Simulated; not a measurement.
`O[SiH2]C#C[SiH3]` → `O=C1C[SiH]1[SiH3]`  (isomerisation)

Isolated molecules relaxed with PBE0-D4/def2-TZVP; ΔE leaves out vibrations. CCSD(T)/CBS is the MP2 limit (def2-TZVPP, def2-QZVPP) plus CCSD(T) − MP2 in def2-TZVPP, frozen cores. Functionals use def2-TZVPP. B3LYP here is the variant with VWN-RPA as its local correlation; programs differ in this. One conformer a species, not always the lowest.

```
      level  ΔE (kJ/mol)
LDA (SPW92)        125.7
   B3LYP-D4        196.1
 r2SCANh-D4        178.8
       PBE0        160.2
```

(1) What does CCSD(T)/CBS give? (Estimate.)

Largest T1 diagnostic among the species: 0.017.

Answers

(1) The program gave: +218.2 kJ/mol. The listed levels differ from it by -92.5, -22.1, -39.4, -58.0 kJ/mol.

From PBE to PBE0 (25 % exact exchange), in def2-TZVPP and without D4, ΔE moves by +20.4 kJ/mol. Leaving LDA and LC-ωPBE aside and taking each functional with its dispersion term where it has one, the values, not all of them listed here, spread over 82.5 kJ/mol, from PBE-D4 to BHLYP-D4. LDA lies −14.0 kJ/mol from PBE without D4.

CCSD(T)/CBS has its own doubt, a few kJ/mol and more with outer-core shells, so smaller differences from it don't rank the levels.

Wall times of runs on species here (11 atoms): PBE-D4/def2-TZVPP single point (2 runs), 2.5 to 3.1 s each; PBE0-D4/def2-TZVP vibrational analysis (2 runs), 2.5 to 2.8 min each. They ran on 4 threads of Arm Neoverse V1 or Arm Neoverse V2 (where recorded). Some hosts were shared with other jobs. The program was a development build.
